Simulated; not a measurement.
Values are calculated unless marked as measured or tabulated.
Q: These are the eigenvalues of the occupied orbitals of an atom or ion with whole-number occupations (hartree). Code: a radial shooting solver on a logarithmic mesh with Libxc functionals. Model: Dirac Kohn-Sham, BLYP, spin-unpolarised, spherical densities, finite nucleus; Fermi nuclear charge, rms radius of each element as measured or else 0.836 A^(1/3) + 0.57 fm.

| orbital | eigenvalue |
|---|---|
| 1s1/2 | -5190.460 |
| 2s1/2 | -1251.356 |
| 2p1/2 | -1226.922 |
| 2p3/2 | -1037.206 |

Which element is it, and in what charge state? The configuration may be excited. Open shells, if any, fill j = l - 1/2 first.

A: Z = 97, berkelium, charge +87: Bk87+ in [Ne]. The list shows which subshells hold electrons but not how many an open one holds; the 1s level, -5190.5 hartree, gives Z - s = 101.9 by -(Z - s)^2/2, which with screening and relativity narrows Z to a few neighbours, and the depths of the outer levels then fix element, charge and occupations together.

The run behind this took 0.04 s on one thread (processor not recorded).
